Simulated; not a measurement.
Species: Lr III. Configuration: [Rn] 5f14 7p1 (not the ground configuration). Method: scalar-relativistic Kohn-Sham, r2SCAN, spin-unpolarised, spherical densities, finite nucleus; meta-GGA in the generalised Kohn-Sham scheme; Fermi nuclear charge, rms radius 5.95 fm (estimated from 0.836 A^(1/3) + 0.57 fm); computed with a radial shooting solver on a logarithmic mesh with Libxc functionals.

Normalised radial functions P(r) = r R(r), r in bohr:

r              5s
0.001761   0.2903
0.002445   0.3251
0.003367   0.3461
0.004637   0.3418
0.006436   0.2935
0.008864   0.1853
0.01221    0.0073
0.01681   -0.2233
0.02334   -0.4406
0.03214   -0.4975
0.04426   -0.2579
0.06143    0.2749
0.0846     0.6944
0.1165     0.4373
0.1617    -0.5189
0.2227    -0.9883
0.3067    -0.0310
0.4258     1.3979
0.5864     1.5663
0.8075     0.7626
1.121      0.1675
1.544      0.0166
2.126      0.0006
2.951      0.0000
4.064      0.0000
5.597      0.0000
7.77       0.0000
10.7       0.0000

5s: eigenvalue -521.51 eV, 4 radial nodes at r = 0.0123, 0.0526, 0.137, 0.309 bohr, <r> = 0.537 bohr, 90 % of the charge inside 0.756 bohr.

Run time: the calculation behind this took 0.16 s on one thread (processor not recorded).
